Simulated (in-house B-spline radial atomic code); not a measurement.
## Rn⁵⁺: [Xe] 4f14 5d10 6s2 6p1

Level of theory: Dirac-Kohn-Sham HSE06, spherical fractional occupations, Fermi nucleus of rms radius 5.6915 fm; calculated with a radial B-spline atomic code at the basis-set limit.

Z_r = [3n² - l(l+1)]/(2<r>); Z_e = n√(-2ε); the last column is Slater's effective charge. Values are occupation-weighted means over j. An effective charge above Z reflects the relativistic contraction of the inner shells.

| shell | electrons | ε (eV) | <r> (bohr) | Z_r | Z_e | Slater |
| --- | --- | --- | --- | --- | --- | --- |
| 1s | 2 | -98594 | 0.01505 | 99.70 | 85.13 | 85.70 |
| 2s | 2 | -18027 | 0.06252 | 95.97 | 72.80 | 81.85 |
| 2p | 6 | -15511 | 0.05732 | 87.23 | 67.53 | 81.85 |
| 3s | 2 | -4483.2 | 0.1625 | 83.08 | 54.46 | 74.75 |
| 3p | 6 | -3756.7 | 0.1646 | 75.94 | 49.85 | 74.75 |
| 3d | 10 | -2965.6 | 0.1506 | 69.72 | 44.29 | 64.85 |
| 4s | 2 | -1122.8 | 0.3564 | 67.34 | 36.34 | 58.25 |
| 4p | 6 | -880.47 | 0.3795 | 60.61 | 32.18 | 58.25 |
| 4d | 10 | -587.45 | 0.3985 | 52.70 | 26.28 | 46.85 |
| 4f | 14 | -280.36 | 0.4072 | 44.21 | 18.16 | 35.45 |
| 5s | 2 | -264.25 | 0.7709 | 48.65 | 22.04 | 28.35 |
| 5p | 6 | -191.85 | 0.8666 | 42.12 | 18.78 | 28.35 |
| 5d | 10 | -104.62 | 1.06 | 32.53 | 13.86 | 14.85 |
| 6s | 2 | -74.21 | 1.719 | 31.41 | 14.01 | 10.00 |
| 6p | 1 | -55.106 | 2.032 | 26.09 | 12.08 | 10.00 |

The least bound orbital is 6p3/2 at -53.22 eV, and it is also the most diffuse (<r> = 2.089 bohr).

Spin-orbit splittings of the orbital energies (j = l + 1/2 above j = l - 1/2 when positive): 2p 2751 eV, 3p 624.1 eV, 3d 130.4 eV, 4p 157.4 eV, 4d 29.4 eV, 4f 7.092 eV, 5p 32.94 eV, 5d 4.565 eV, 6p 5.662 eV.

For the 1s electron the small component carries 10.9 % of the norm, the zero-frequency Breit interaction raises the level by 404.3 eV, self-energy by 268 eV, and vacuum polarisation lowers it by 60.78 eV.

Caution: exact exchange at fractional occupations of open shells leaves self-interaction of up to several eV.

Timing: the run behind this took 9.1 s of wall time on one thread (processor not recorded).
